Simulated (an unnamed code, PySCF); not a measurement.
Donor–acceptor adduct: BFH2 (SMILES BF) (first 4 atoms) with NH3 (SMILES N); geometry from B3LYP-D3(BJ)/def2-TZVP, rigid monomers moved along the line of their centres of mass till B1···N5 is 1.91 Å.
(charge 0, multiplicity 1):
```
atom    x (Å)    y (Å)   z (Å)
----  -------  -------  ------
B     -0.1265  -0.3731  1.4373
F      0.9369   0.3792  0.9221
H     -1.2210   0.0935  1.2095
H     -0.0257  -1.5662  1.2531
N      0.0086  -0.2256  3.3389
H     -0.0417   0.7578  3.5929
H      0.9158  -0.5813  3.6298
H     -0.7157  -0.7296  3.8425
```

Counterpoise-corrected where a basis set is named; no monomer relaxation.

Correlated levels freeze the cores. CBS: X⁻³ extrapolation of the correlation energy, Hartree–Fock from the larger set.

Programs: the unnamed code with Gaussian orbitals; PySCF for the dispersion terms. Each number belongs to the level named beside it.

PBE/def2-TZVPPD gives -136.9 kJ/mol for the interaction energy.

Problem. How do the other levels lie against it? Give each less PBE: PBE-D3(BJ)/def2-TZVPPD, r2SCAN/def2-TZVPPD, PBE0/def2-TZVPPD, wB97M-V/def2-TZVPPD, MP2/CBS(aug-cc-pVDZ, aug-cc-pVTZ), MP2/CBS(aug-cc-pVDZ, aug-cc-pVTZ) + ΔCCSD(T)/aug-cc-pVDZ.

Solution. PBE-D3(BJ)/def2-TZVPPD -4.8; r2SCAN/def2-TZVPPD -7.5; PBE0/def2-TZVPPD -5.4; wB97M-V/def2-TZVPPD -0.5; MP2/CBS(aug-cc-pVDZ, aug-cc-pVTZ) -0.1; MP2/CBS(aug-cc-pVDZ, aug-cc-pVTZ) + ΔCCSD(T)/aug-cc-pVDZ 2.9 kJ/mol. 1 of 6 lie above PBE; the widest gap is to r2SCAN/def2-TZVPPD.
